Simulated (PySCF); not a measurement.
# NMR parameters from quadrupole coupling constants

Species: ZnMe2(tmeda), C8H22N2Zn (singlet state).
Structure used (PBE0-D3(BJ)/def2-SVP), in Å, numbered top down from 1:
```
atom  x, y, z in Å
Zn1    1.1201    0.0074    0.7960
C2     0.5224   -0.0109    2.7074
H3    -0.5729    0.0004    2.8598
H4     0.9163    0.8566    3.2670
H5     0.8982   -0.9035    3.2398
C6     2.7304    0.0388   -0.3955
H7     2.5105    0.0543   -1.4791
H8     3.3815   -0.8379   -0.2284
H9     3.3617    0.9229   -0.1943
N10   -0.3481    1.4788   -0.2545
C11   -1.2236    2.0785    0.7366
C12    0.4428    2.4958   -0.9263
C13   -1.0726    0.6404   -1.2002
C14   -1.4681   -0.7006   -0.6052
N15   -0.3157   -1.5076   -0.2261
C16    0.3444   -2.1069   -1.3725
C17   -0.6680   -2.5213    0.7535
H18   -1.9315    2.7987    0.2774
H19   -0.6225    2.6031    1.4917
H20   -1.7981    1.3075    1.2652
H21   -0.1890    3.2077   -1.4953
H22    1.1596    2.0219   -1.6097
H23    1.0180    3.0649   -0.1822
H24   -0.4224    0.4799   -2.0732
H25   -1.9816    1.1513   -1.5806
H26   -2.1217   -1.2398   -1.3226
H27   -2.0721   -0.5353    0.2997
H28   -0.3113   -2.8389   -1.8871
H29    1.2600   -2.6181   -1.0453
H30    0.6489   -1.3366   -2.0916
H31   -1.4040   -3.2491    0.3553
H32    0.2346   -3.0729    1.0528
H33   -1.0802   -2.0437    1.6521
```

Computed at PBE0/pcSseg-1 (pcSseg-2 on Zn) (PySCF, non-relativistic):

```tsv
atom	environment	nucleus	spin I	Q (b)	CQ = χzz (MHz)	η
Zn1	zinc bonded to 2 C and 2 N	67Zn	5/2	0.15	-82.211	0.368
N10	nitrogen bonded to 3 C and Zn	14N	1	0.02044	-5.183	0.038
```

At 28.2 T, set νQ = 3|CQ|/[2I(2I − 1)] beside the Larmor frequency (|g| × 7.62259 MHz/T × B; g(67Zn) = 0.35019, g(14N) = 0.40376), and give PQ = |CQ|√(1 + η²/3).

```json
{"atom": "Zn1", "PQ (MHz)": "84.05", "νQ (MHz)": "12.33", "ν0 (MHz)": "75.28", "νQ/ν0": "0.164"}
{"atom": "N10", "PQ (MHz)": "5.185", "νQ (MHz)": "7.775", "ν0 (MHz)": "86.79", "νQ/ν0": "0.090"}
```

For Zn1: PQ = 82.21 × 1.0224, νQ = 82.21 × 0.1500, ν0 = 2.6694 MHz/T × 28.2 T.

Quadrupolar 1/T1 and linewidth for τc = 1.5 ps (extreme narrowing, isotropic tumbling)?

1/T1 = 1/T2 = (3π²/10)(2I + 3)/[I²(2I − 1)] × PQ² × τc; the width is 1/(πT2).

| site | spin factor (2I + 3)/[I²(2I − 1)] | 1/T1 (s⁻¹) | T1 (ms) | linewidth (Hz) |
| --- | --- | --- | --- | --- |
| 67Zn at Zn1 | 0.320 | 10000 | 0.0996 | 3200 |
| 14N at N10 | 5.000 | 597 | 1.68 | 190 |

The couplings are those of the rigid, isolated species; surroundings and motion change them. The basis is small and wasn't made for field gradients, so the couplings can be 20 % off. Field gradients at transition-metal nuclei can change strongly with the functional.

The run behind these numbers computed NMR shieldings as well. The run took 81 s wall, 3.1 min CPU (grids of density and orbitals included) on 2 threads of an Intel Xeon 6975P-C, shared host with 192 logical CPUs at a one-minute load of 75, and the process peaked at 2.8 GiB of memory.
